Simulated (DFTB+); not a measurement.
DFTB+ input (SCC-DFTB): The folder sk holds the Slater-Koster set scc that CP2K ships.

```
Geometry = xyzFormat {
6

C      1.24889928     0.11989250     0.43704499
C      0.09848013     0.00945395     0.03446254
C     -1.16217014    -0.11156663    -0.40669463
H      2.25840526     0.21680359     0.79031569
H     -1.65635077     0.71686991    -0.91200534
H     -1.71331014    -1.04035242    -0.26718776
}
Driver = GeometryOptimization {
  Optimizer = Rational {}
  MaxSteps = 500
  OutputPrefix = "geo_end"
  Convergence { GradElem = 1e-5 }
}
Hamiltonian = DFTB {
  SCC = Yes
  SCCTolerance = 1e-8
  MaxSCCIterations = 300
  Charge = 1
  SlaterKosterFiles = Type2FileNames {
    Prefix = "sk/"
    Separator = ""
    Suffix = ".spl"
    LowerCaseTypeName = Yes
  }
  MaxAngularMomentum {
    C = "p"
    H = "s"
  }
  Filling = Fermi { Temperature [K] = 0 }
}
ParserOptions { ParserVersion = 14 }
```

Output:

```
|===============================================================================
|
|  DFTB+ development version
|
|  Copyright (C) 2006 - 2025  DFTB+ developers group
|
|===============================================================================
|
|  When publishing results obtained with DFTB+, please cite the following
|  reference:
|
|    Recent Developments in DFTB+, a Software Package for Efficient Atomistic
|    Quantum Mechanical Simulations, J. Phys. Chem. A 129, 5373−5390 (2025).
|    [https://doi.org/10.1021/acs.jpca.5c01146]
|
|  You should also cite additional publications crediting the parametrization
|  data you use. Please consult the documentation of the SK-files for the
|  references.
|
|===============================================================================

Reading input file 'dftb_in.hsd'
Parser version: 14

--------------------------------------------------------------------------------
Reading SK-files:
./sk/cc.spl
./sk/ch.spl
./sk/hh.spl
Done.

Processed input in HSD format written to 'dftb_pin.hsd'

Starting initialization...
--------------------------------------------------------------------------------
WARNING!
-> Dipole printed for a charged system : origin dependent quantity
Mode:                        Geometry optimisation relaxation
Self consistent charges:     Yes
SCC-tolerance:                 0.100000E-07
Max. scc iterations:                    300
Shell resolved Hubbard:      No
Spin polarisation:           No
Nr. of up electrons:             7.000000
Nr. of down electrons:           7.000000
Periodic boundaries:         No
Electronic solver:           Relatively robust
Mixer:                       Broyden mixer
Mixing parameter:                  0.200000
Nr. of chrg. vec. in memory:            300
Max. SCC-cycles:                        300
Max. nr. of geometry steps:             500
Electronic temperature:              0.100000E-07 H      0.272114E-06 eV
Initial charges:             Set automatically (system chrg:   0.100E+01)
Included shells:             C:  s, p
                             H:  s
Extra options:
                             Mulliken analysis
Force type                   original

[...]
Total Energy:                       -5.8203289379 H         -158.3792 eV
Extrapolated to 0K:                 -5.8203289379 H         -158.3792 eV
Total Mermin free energy:           -5.8203289379 H         -158.3792 eV
Force related energy:               -5.8203289379 H         -158.3792 eV

>> Charges saved for restart in charges.bin

total energy  -5.8203289E+00 H       energy change -7.7337452E-09 H
gradient norm  1.9034698E-05 H/a0    max. gradient  8.1211517E-06 H/a0
step length    8.2592630E-05 a0      max. step      5.3527698E-05 a0

Geometry converged

 Fermi distribution function

Geometry optimization step: 15

********************************************************************************
 iSCC Total electronic   Diff electronic      SCC error
    5   -0.60526057E+01   -0.36868286E-11    0.22582878E-08
********************************************************************************

 Total charge:     1.00000000

 Atomic gross charges (e)
 Atom           Charge
    1       0.15858343
    2       0.01929138
    3       0.21559024
    4       0.25355528
    5       0.17648985
    6       0.17648982

Nr. of electrons (up):     14.00000000
Atom populations (up)
 Atom       Population
    1       3.84141657
    2       3.98070862
    3       3.78440976
    4       0.74644472
    5       0.82351015
    6       0.82351018

l-shell populations (up)
 Atom Sh.   l       Population
    1   1   0       1.30682729
    1   2   1       2.53458928
    2   1   0       1.18012529
    2   2   1       2.80058333
    3   1   0       1.31242669
    3   2   1       2.47198307
    4   1   0       0.74644472
    5   1   0       0.82351015
    6   1   0       0.82351018

Orbital populations (up)
 Atom Sh.   l   m       Population  Label
    1   1   0   0       1.30682729  s
    1   2   1  -1       0.99810537  p_y
    1   2   1   0       0.64559137  p_z
    1   2   1   1       0.89089253  p_x
    2   1   0   0       1.18012529  s
    2   2   1  -1       0.97500513  p_y
    2   2   1   0       0.94929872  p_z
    2   2   1   1       0.87627948  p_x
    3   1   0   0       1.31242669  s
    3   2   1  -1       0.96319458  p_y
    3   2   1   0       0.61160705  p_z
    3   2   1   1       0.89718144  p_x
    4   1   0   0       0.74644472  s
    5   1   0   0       0.82351015  s
    6   1   0   0       0.82351018  s

Fermi level:                        -0.5059057611 H          -13.7664 eV
Band energy:                        -9.9459059636 H         -270.6419 eV
TS:                                  0.0000000000 H            0.0000 eV
Band free energy (E-TS):            -9.9459059636 H         -270.6419 eV
Extrapolated E(0K):                 -9.9459059636 H         -270.6419 eV
Input / Output electrons (q):     14.0000000000     14.0000000000

Energy H0:                          -6.1854848087 H         -168.3156 eV
Energy SCC:                          0.1328791138 H            3.6158 eV
Total Electronic energy:            -6.0526056948 H         -164.6998 eV
Repulsive energy:                    0.2322767569 H            6.3206 eV
Total energy:                       -5.8203289379 H         -158.3792 eV
Extrapolated to 0:                  -5.8203289379 H         -158.3792 eV
Total Mermin free energy:           -5.8203289379 H         -158.3792 eV
Force related energy:               -5.8203289379 H         -158.3792 eV

Non-constrained calculation

SCC converged

Full geometry written in geo_end.{xyz|gen}

Warning: dipole moment is not defined absolutely!
Dipole moment:   -0.13469207   -0.01291909   -0.04710658 au
Dipole moment:   -0.34235313   -0.03283705   -0.11973299 Debye

Geometry converged
```

The dipole moment of an ion depends on the origin.
